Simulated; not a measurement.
Starting geometry of a relaxation: [SiHCl]+ (intended: bonds Si1–H2, Si1–Cl3), positions of Si1 and Cl3 exchanged.

```xyz
3

Si    -1.3750     0.3566    -0.5423
H      1.2123    -0.3144    -0.2338
Cl     0.1627    -0.0422     0.7761
```
Charge +1, spin multiplicity 2.

**Question.** Describe the outcome of relaxing it with PBE-D3(BJ)/def2-TZVP, unrestricted as run.

**Answer.** After 7 energy evaluations the energy has fallen by 11.6 kcal/mol and it keeps the bonding that the shown geometry already has, which is not the intended one. The end point (Cs): minimum.

Final geometry:
```xyz
3

Si    -1.5699     0.4072    -0.5848
H      1.2708    -0.3296    -0.1338
Cl     0.2992    -0.0776     0.7186
```

Another start of this set ends 20.9 kcal/mol lower at this level (the intended structure, bonds Si1–H2, Si1–Cl3; Cs). At the end point <S²> = 0.76. Bonds are judged by distance (1.2 times the sum of covalent radii, 1.32 for bridging hydrogen, 1.5 where pieces are held stiffly; atoms across a flat four-ring of two O, N, S or halogen bridges, and doubly bridged s-block atoms, are not joined).
